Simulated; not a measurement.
Th+, 89 electrons, occupied as [Rn] 5f1 6d1 7s1 (not the ground configuration).

Calculated with a radial shooting solver on a logarithmic mesh with Libxc functionals: Dirac Kohn-Sham, PBEsol, spin-unpolarised, spherical densities, point nucleus; open shells fill j = l - 1/2 first.

Energy parts (hartree):
| part | energy |
|---|---|
| total | -26529.6704 |
| kinetic | 32176.9728 |
| electron-nucleus | -68177.2527 |
| Hartree | 9923.5447 |
| exchange-correlation | -452.9352 |

Orbitals (lengths in bohr, moments of r in powers of bohr; <r^-3> diverges for s and p1/2):
1s1/2: occ. 2; eigenvalue (hartree) -4034.454; small-component weight 1.21e-01
2s1/2: occ. 2; eigenvalue (hartree) -747.3284; small-component weight 2.84e-02
2p1/2: occ. 2; eigenvalue (hartree) -720.0005; small-component weight 2.85e-02
2p3/2: occ. 4; eigenvalue (hartree) -593.8341; <r^-3> 32610; small-component weight 2.43e-02
3s1/2: occ. 2; eigenvalue (hartree) -187.2744; small-component weight 9.72e-03
3p1/2: occ. 2; eigenvalue (hartree) -174.8923; small-component weight 9.67e-03
3p3/2: occ. 4; eigenvalue (hartree) -145.9959; <r^-3> 8009; small-component weight 8.43e-03
3d3/2: occ. 4; eigenvalue (hartree) -126.2786; <r^-3> 1422; small-component weight 8.33e-03
3d5/2: occ. 6; eigenvalue (hartree) -120.3506; <r^-3> 1108; small-component weight 8.01e-03
4s1/2: occ. 2; eigenvalue (hartree) -47.09134; small-component weight 3.49e-03
4p1/2: occ. 2; eigenvalue (hartree) -41.56000; small-component weight 3.39e-03
4p3/2: occ. 4; eigenvalue (hartree) -34.10966; <r^-3> 2084; small-component weight 2.91e-03
4d3/2: occ. 4; eigenvalue (hartree) -25.26695; <r^-3> 345.1; small-component weight 2.71e-03
4d5/2: occ. 6; eigenvalue (hartree) -23.88967; <r^-3> 261.9; small-component weight 2.59e-03
4f5/2: occ. 6; eigenvalue (hartree) -12.28636; <r^-3> 63.46; small-component weight 2.25e-03
4f7/2: occ. 8; eigenvalue (hartree) -11.93528; <r^-3> 59.56; small-component weight 2.20e-03
5s1/2: occ. 2; eigenvalue (hartree) -10.40576; small-component weight 1.09e-03
5p1/2: occ. 2; eigenvalue (hartree) -8.30227; small-component weight 9.99e-04
5p3/2: occ. 4; eigenvalue (hartree) -6.59498; <r^-3> 475.5; small-component weight 8.39e-04
5d3/2: occ. 4; eigenvalue (hartree) -3.53012; <r^-3> 63.64; small-component weight 6.52e-04
5d5/2: occ. 6; eigenvalue (hartree) -3.28066; <r^-3> 47.62; small-component weight 6.17e-04
6s1/2: occ. 2; eigenvalue (hartree) -1.79323; small-component weight 2.60e-04
6p1/2: occ. 2; eigenvalue (hartree) -1.20071; small-component weight 2.05e-04
6p3/2: occ. 4; eigenvalue (hartree) -0.92610; <r^-3> 73.74; small-component weight 1.60e-04
7s1/2: occ. 1; eigenvalue (hartree) -0.32708; small-component weight 4.19e-05
6d3/2: occ. 1; eigenvalue (hartree) -0.29138; <r^-3> 4.883; small-component weight 6.67e-05
6d5/2: occ. 0; eigenvalue (hartree) -0.27274; <r^-3> 3.515; small-component weight 6.09e-05
5f5/2: occ. 1; eigenvalue (hartree) -0.26090; <r^-3> 4.106; small-component weight 2.26e-04
5f7/2: occ. 0; eigenvalue (hartree) -0.23975; <r^-3> 3.702; small-component weight 2.14e-04

The highest occupied level is 5f5/2 at -7.100 eV. The configuration is held as typed, so some empty levels lie below it. The density falls to 0.001 e/bohr^3 at r = 4.87 bohr.

Cost: the calculation behind this took 0.18 s of wall time on one thread (processor not recorded).
